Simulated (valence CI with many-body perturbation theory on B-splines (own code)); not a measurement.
# Ac73+: electric-dipole lines

Method: valence CI with perturbative core correlation (CI+MBPT): six valence electrons over a frozen Dirac-Fock core [Ne], a basis of 9 s, 9 p, 8 d, 6 f, 3 g, 1 h functions for each j, with the one-electron correlation potential Σ1, the two-electron term Σ2, the three-electron term Σ3, Breit, model QED; selected CI, second order for the rest, scaled by the run's own slope (own B-spline code, finite nucleus).

No measured spectrum was set against this ion. As an estimate, large intervals hold to a few tenths of a per cent, small ones and those within an open d or f shell to about a per cent. Among the levels kept, up to 1200 cm⁻¹ of a level comes from second order outside the variational space, and about a tenth of that is noise between levels of different J, which matters for small intervals.

Lines 1 to 50 of 165 in falling wavelength, among levels below 103.42 Ry, chosen from the strongest by gf and those to the six lowest levels. Wavelengths and rates use the calculated energies. Electric multipoles are in the length gauge with retardation, E1 and E2 with the static RPA response of the core. Weak lines are less certain than strong ones. Lines between different terms over intervals too small for the method are left out, as are lines whose strength nearly cancels. The highest levels of a list are the least certain.

Levels are named by their leading jj configuration (3d3/2^4 stands for four electrons in 3d with j = 3/2), which in mixed levels can hold well under half, so a name can repeat and another be missing. Letters in brackets count levels of one name in rising energy.

```csv
λ vac (Å),Upper,Lower,A (s⁻¹),S (a.u.)
145.2,(3s^2 3p1/2^2 3d3/2^2) J=2,(3s^2 3p1/2^2 3p3/2 3d5/2) J=3,6.82e+06,5.15e-05
82.05,(3s 3p1/2^2 3p3/2^2 3d3/2) J=2,(3s^2 3p1/2 3p3/2^2 3d3/2) J=1 [d],4.25e+08,5.80e-04
74.16,(3s 3p1/2^2 3p3/2^2 3d3/2) J=2,(3s^2 3p1/2 3p3/2^2 3d3/2) J=1 [c],7.87e+08,7.92e-04
72.04,(3s 3p1/2^2 3p3/2^2 3d3/2) J=1,(3s^2 3p1/2 3p3/2^2 3d3/2) J=1 [c],4.54e+08,2.51e-04
70.44,(3s 3p1/2^2 3p3/2^2 3d3/2) J=2,(3s^2 3p1/2 3p3/2^2 3d3/2) J=2 [c],1.03e+09,8.85e-04
68.52,(3s 3p1/2^2 3p3/2^2 3d3/2) J=1,(3s^2 3p1/2 3p3/2^2 3d3/2) J=2 [c],7.72e+08,3.67e-04
66.10,(3s 3p1/2^2 3p3/2^2 3d3/2) J=2,(3s^2 3p1/2 3p3/2^2 3d3/2) J=3 [b],3.15e+08,2.25e-04
66.07,(3s 3p1/2^2 3p3/2^2 3d3/2) J=3,(3s^2 3p1/2 3p3/2^2 3d3/2) J=2 [c],5.22e+09,5.20e-03
62.24,(3s 3p1/2^2 3p3/2^2 3d3/2) J=3,(3s^2 3p1/2 3p3/2^2 3d3/2) J=3 [b],1.49e+09,1.24e-03
60.44,(3s 3p1/2^2 3p3/2^2 3d3/2) J=2,(3s^2 3p1/2 3p3/2^2 3d3/2) J=2 [b],1.08e+08,5.88e-05
59.02,(3s 3p1/2^2 3p3/2^2 3d3/2) J=1,(3s^2 3p1/2 3p3/2^2 3d3/2) J=2 [b],2.52e+08,7.66e-05
57.20,(3s 3p1/2^2 3p3/2^2 3d3/2) J=3,(3s^2 3p1/2 3p3/2^2 3d3/2) J=2 [b],1.02e+09,6.62e-04
53.38,(3s 3p1/2^2 3p3/2^2 3d3/2) J=2,(3s^2 3p1/2 3p3/2^2 3d3/2) J=3 [a],4.81e+09,1.80e-03
52.70,(3s 3p1/2^2 3p3/2^2 3d3/2) J=3,(3s^2 3p1/2 3p3/2^2 3d3/2) J=4,3.03e+09,1.53e-03
52.61,(3s 3p1/2^2 3p3/2^2 3d3/2) J=2,(3s^2 3p1/2 3p3/2^2 3d3/2) J=1 [b],2.28e+09,8.19e-04
52.24,(3s 3p1/2^2 3p3/2^3) J=2,(3s^2 3p1/2 3p3/2^3) J=2,2.01e+10,7.08e-03
51.53,(3s 3p1/2^2 3p3/2^2 3d3/2) J=1,(3s^2 3p1/2 3p3/2^2 3d3/2) J=1 [b],1.80e+10,3.64e-03
51.23,(3s 3p1/2^2 3p3/2^2 3d3/2) J=2,(3s^2 3p1/2 3p3/2^2 3d3/2) J=2 [a],2.27e+10,7.53e-03
50.84,(3s 3p1/2^2 3p3/2^2 3d3/2) J=3,(3s^2 3p1/2 3p3/2^2 3d3/2) J=3 [a],2.34e+10,1.06e-02
50.64,(3s 3p1/2^2 3p3/2^2 3d3/2) J=1,(3s^2 3p1/2 3p3/2^2 3d3/2) J=0,1.02e+10,1.97e-03
50.21,(3s 3p1/2^2 3p3/2^2 3d3/2) J=1,(3s^2 3p1/2 3p3/2^2 3d3/2) J=2 [a],1.49e+10,2.79e-03
49.86,(3s 3p1/2^2 3p3/2^3) J=2,(3s^2 3p1/2 3p3/2^3) J=1,3.03e+10,9.26e-03
48.88,(3s 3p1/2^2 3p3/2^2 3d3/2) J=3,(3s^2 3p1/2 3p3/2^2 3d3/2) J=2 [a],1.48e+10,5.99e-03
48.08,(3s 3p1/2^2 3p3/2^2 3d3/2) J=2,(3s^2 3p1/2 3p3/2^2 3d3/2) J=1 [a],2.36e+10,6.47e-03
47.97,(3s^2 3p1/2 3p3/2^2 3d3/2) J=1 [a],(3s^2 3p1/2 3p3/2^3) J=2,3.35e+10,5.48e-03
47.18,(3s 3p1/2^2 3p3/2^2 3d3/2) J=1,(3s^2 3p1/2 3p3/2^2 3d3/2) J=1 [a],4.18e+09,6.51e-04
45.95,(3s^2 3p1/2 3p3/2^2 3d3/2) J=1 [a],(3s^2 3p1/2 3p3/2^3) J=1,1.52e+10,2.19e-03
45.20,(3s^2 3p1/2 3p3/2^2 3d3/2) J=2 [a],(3s^2 3p1/2 3p3/2^3) J=2,5.86e+09,1.34e-03
44.44,(3s 3p1/2^2 3p3/2^2 3d3/2) J=2,(3s 3p1/2^2 3p3/2^3) J=2,5.69e+07,1.23e-05
44.18,(3s^2 3p1/2 3p3/2^2 3d3/2) J=1 [b],(3s^2 3p1/2 3p3/2^3) J=2,5.85e+10,7.47e-03
43.67,(3s 3p1/2^2 3p3/2^2 3d3/2) J=1,(3s 3p1/2^2 3p3/2^3) J=2,3.65e+10,4.50e-03
43.65,(3s^2 3p1/2 3p3/2^2 3d3/2) J=3 [a],(3s^2 3p1/2 3p3/2^3) J=2,5.97e+09,1.72e-03
43.58,(3s^2 3p1/2^2 3d3/2 3d5/2) J=2,(3s^2 3p1/2^2 3p3/2 3d5/2) J=1,1.07e+10,2.19e-03
43.52,(3s^2 3p1/2^2 3p3/2 3d3/2) J=1,(3s^2 3p1/2^2 3p3/2^2) J=0,9.86e+09,1.20e-03
43.40,(3s^2 3p1/2 3p3/2^2 3d3/2) J=2 [a],(3s^2 3p1/2 3p3/2^3) J=1,3.12e+09,6.30e-04
43.40,(3s^2 3p1/2^2 3d3/2 3d5/2) J=3,(3s^2 3p1/2^2 3p3/2 3d5/2) J=3,6.53e+09,1.84e-03
43.08,(3s^2 3p1/2 3p3/2^2 3d3/2) J=0,(3s^2 3p1/2 3p3/2^3) J=1,2.67e+10,1.05e-03
42.66,(3s 3p1/2^2 3p3/2^2 3d3/2) J=3,(3s 3p1/2^2 3p3/2^3) J=2,1.88e+10,5.04e-03
42.51,(3s^2 3p1/2^2 3d3/2 3d5/2) J=1,(3s^2 3p1/2^2 3p3/2 3d5/2) J=1,4.98e+09,5.66e-04
41.51,(3s^2 3p1/2^2 3p3/2 3d3/2) J=2,(3s^2 3p1/2^2 3p3/2^2) J=2,1.54e+10,2.72e-03
41.39,(3s^2 3p1/2^2 3d3/2 3d5/2) J=2,(3s^2 3p1/2^2 3p3/2 3d5/2) J=3,1.07e+10,1.87e-03
41.29,(3s^2 3p1/2^2 3d3/2^2) J=2,(3s^2 3p1/2^2 3p3/2 3d3/2) J=3,1.34e+10,2.33e-03
41.29,(3s^2 3p1/2^2 3d3/2^2) J=2,(3s^2 3p1/2^2 3p3/2 3d3/2) J=1,1.60e+10,2.78e-03
40.67,(3s^2 3p1/2^2 3d3/2 3d5/2) J=4,(3s^2 3p1/2^2 3p3/2 3d5/2) J=3,7.26e+09,2.17e-03
40.27,(3s^2 3p1/2^2 3d3/2 3d5/2) J=3,(3s^2 3p1/2^2 3p3/2 3d5/2) J=2,1.23e+10,2.77e-03
39.98,(3s^2 3p1/2^2 3p3/2 3d3/2) J=1,(3s^2 3p1/2^2 3p3/2^2) J=2,2.49e+10,2.35e-03
39.98,(3s^2 3p1/2^2 3p3/2 3d3/2) J=3,(3s^2 3p1/2^2 3p3/2^2) J=2,5.06e+09,1.12e-03
39.84,(3s^2 3p1/2 3p3/2^2 3d3/2) J=2 [b],(3s^2 3p1/2 3p3/2^3) J=2,7.33e+09,1.14e-03
39.77,(3s^2 3p1/2^2 3d3/2^2) J=2,(3s^2 3p1/2^2 3p3/2 3d3/2) J=2,1.80e+10,2.80e-03
39.25,(3s^2 3p1/2 3p3/2^2 3d5/2) J=3 [a],(3s^2 3p1/2^2 3d5/2^2) J=4,4.55e+07,9.51e-06
```

Run time: the calculation behind this took 7.6 min (wall time) on one thread of Intel Xeon at 2.3 GHz. The host was shared with other jobs, which can slow a run.
